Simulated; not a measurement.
Two isomers of C3H9NSi: A = `C=CCN[SiH3]`, B = `CCC(=N)[SiH3]`.

Calculated with an electronic-structure code (gas phase, PBE0-D4/def2-TZVP geometries, no zero-point term in ΔE). CCSD(T)/CBS is the MP2 limit (def2-TZVPP, def2-QZVPP) plus CCSD(T) − MP2 in def2-TZVPP, frozen cores. DFT in def2-TZVPP. One conformer a species, not always the lowest.

Which is lower in electronic energy at CCSD(T)/CBS, and by how much? (Best estimate.)

The program gave: A, by 7.1 kcal/mol.

Give E(B) − E(A) in kcal/mol with B2PLYP, CCSD(T)/def2-TZVPP, PBE0-D4, BLYP-D4, HF/def2-TZVPP, CCSD/def2-TZVPP, MP2/def2-TZVPP. (Estimate.)

Computed: B2PLYP 7.3, CCSD(T)/def2-TZVPP 6.2, PBE0-D4 5.9, BLYP-D4 5.6, HF/def2-TZVPP 10.1, CCSD/def2-TZVPP 7.0, MP2/def2-TZVPP 7.0. None reverses the order clearly.

Does the order hold for the free energy at 298.15 K (harmonic terms from PBE0-D4)? (Best estimate.)

Computed: Yes: G(B) − G(A) = +7.1 kcal/mol, for one conformer each. Modes under 60 cm⁻¹, often nearly free rotors, make the harmonic entropy too high.

Largest T1 diagnostic: 0.012.

At CCSD(T), def2-SVP lies −3.6 kcal/mol from the extrapolated value and def2-TZVPP −0.9 kcal/mol. Leaving LDA and LC-ωPBE aside and taking each functional with its dispersion term where it has one, the values, not all of them listed here, spread over 4.8 kcal/mol, from revPBE-D4 to BHLYP-D4. LDA lies +1.7 kcal/mol from PBE without D4.

Wall-clock times of runs on species here (14 atoms): BLYP-D4/def2-TZVPP single point (2 runs), 2.9 to 3.5 s each; LC-wPBE/def2-TZVPP single point (2 runs), 3.5 to 4.3 s each; MP2/def2-QZVPP single point (2 runs), 49 to 56 s each; CCSD(T)/def2-TZVPP single point (2 runs), 5.4 min each. They ran on 4 threads of Arm Neoverse V1 (where recorded). Some hosts were shared, and the program was a development build.
